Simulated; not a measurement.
`[F][GeH]([F])[Cl]` + `CNC(F)(F)F` → `C[NH][GeH]([F])[F]` + `FC(F)(F)Cl`  (formal exchange of groups at a Ge–Cl bond)

Calculated with an electronic-structure code (gas phase, PBE0-D4/def2-TZVP geometries, no zero-point term in ΔE). CCSD(T)/CBS is the MP2 limit (def2-TZVPP, def2-QZVPP) plus CCSD(T) − MP2 in def2-TZVPP, frozen cores. Functionals use def2-TZVPP. For Ge outer-core shells are correlated without core-valence functions, which leaves a few kJ/mol of doubt a bond. Scalar relativity is left out up to krypton. One conformer a species, not always the lowest.

CCSD(T)/CBS gives +107.6 kJ/mol.

**Question.** Another level gave +114.1 kJ/mol. Which?
A. BHLYP-D4/def2-TZVPP
B. PBE0/def2-TZVPP
C. revPBE/def2-TZVPP
D. SCS-MP2/def2-TZVPP

**Answer.** B. PBE0 114.1, BHLYP-D4 119.7, SCS-MP2/def2-TZVPP 109.8, revPBE 104.8 kJ/mol.

Largest T1 diagnostic among the species: 0.012.

At CCSD(T), def2-SVP lies +12.5 kJ/mol from the extrapolated value and def2-TZVPP +3.8 kJ/mol. In def2-TZVPP, CCSD(T) changes the Hartree–Fock value by −18.7 kJ/mol (the triples alone add −2.6 kJ/mol) and MP2 changes it by −19.9 kJ/mol. From r2SCAN to r2SCAN0 (25 % exact exchange), in def2-TZVPP and without D4, ΔE moves by +4.9 kJ/mol.

CCSD(T)/CBS has its own doubt, a few kJ/mol and more with outer-core shells, so smaller differences from it don't rank the levels.

Wall times of runs on species here (5 to 10 atoms): BHLYP-D4/def2-TZVPP single point (4 runs), 1.6 to 3.8 s each; PBE0-D4/def2-TZVP vibrational analysis (4 runs), 26 s to 2.9 min each. They ran on 2 to 4 threads of Intel Xeon Platinum 8259CL or Intel Xeon Platinum 8581C (where recorded). Some hosts were shared with other jobs. The program was a development build.
